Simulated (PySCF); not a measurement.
Isomers of C5H4F4.

All values: PBE0/pcSseg-1 (PySCF) at GFN2-xTB geometries, gas phase, one conformer each.

Problem. Rank by LUMO energy, lowest first.
A. `[CH:1]#[C:2][CH2:3][C@@H:4]([F:5])[C:6]([F:7])([F:8])[F:9]` with C2–C3–C4–F5 173°
B. `FC1=C(C(F)(F)F)CC1`
C. `[CH2:1]=[C:2](/[CH:3]=[CH:4]/[F:5])[C:6]([F:7])([F:8])[F:9]` with C1–C2–C3–C4 180°
D. `[F:1]/[CH:2]=[CH:3]/[CH2:4][C:5]([F:6])=[C:7]([F:8])[F:9]` with C2–C3–C4–C5 118°, C3–C4–C5–F6 73°

Solution. C (-1.47 eV), B (-0.35 eV), D (-0.09 eV), A (0.69 eV).

Problem. Rank by HOMO energy, highest first.
A. `[CH2:1]=[C:2](/[CH:3]=[CH:4]/[F:5])[C:6]([F:7])([F:8])[F:9]` with C1–C2–C3–C4 180°
B. `FC1=C(C(F)(F)F)CC1`
C. `[CH:1]#[C:2][CH2:3][C@@H:4]([F:5])[C:6]([F:7])([F:8])[F:9]` with C2–C3–C4–F5 173°

Solution. A (-7.34 eV), B (-7.97 eV), C (-8.29 eV).

Problem. Rank by dipole moment, highest first.
A. `[CH:1]#[C:2][CH2:3][C@@H:4]([F:5])[C:6]([F:7])([F:8])[F:9]` with C2–C3–C4–F5 173°
B. `FC1=C(C(F)(F)F)CC1`
C. `[CH2:1]=[C:2](/[CH:3]=[CH:4]/[F:5])[C:6]([F:7])([F:8])[F:9]` with C1–C2–C3–C4 180°

Solution. B (3.32 D), A (2.11 D), C (1.81 D).

All values together:

```csv
SMILES,μ (D),HOMO (eV),LUMO (eV),lowest IAO charge (e),highest IAO charge (e),lowest Hirshfeld charge (e),highest Hirshfeld charge (e)
C#CC[C@@H](F)C(F)(F)F,2.11,-8.29,0.69,-0.306 (F),+0.796 (C),-0.108 (C),+0.253 (C)
FC1=C(C(F)(F)F)CC1,3.32,-7.97,-0.35,-0.285 (F),+0.802 (C),-0.105 (F),+0.253 (C)
F/C=C/CC(F)=C(F)F,1.88,-7.36,-0.09,-0.276 (C),+0.497 (C),-0.086 (F),+0.140 (C)
C=C(/C=C/F)C(F)(F)F,1.81,-7.34,-1.47,-0.290 (C),+0.799 (C),-0.091 (F),+0.262 (C)
```

Conformers: `[CH:1]#[C:2][CH2:3][C@@H:4]([F:5])[C:6]([F:7])([F:8])[F:9]` with C2–C3–C4–F5 173°; `[F:1]/[CH:2]=[CH:3]/[CH2:4][C:5]([F:6])=[C:7]([F:8])[F:9]` with C2–C3–C4–C5 118°, C3–C4–C5–F6 73°; `[CH2:1]=[C:2](/[CH:3]=[CH:4]/[F:5])[C:6]([F:7])([F:8])[F:9]` with C1–C2–C3–C4 180°.

Time and hardware: 4 timed runs behind this (PBE0/pcSseg-1 NMR shielding; inputs of 13 atoms) took 24 to 36 s of wall time each, on one thread (processor not recorded).
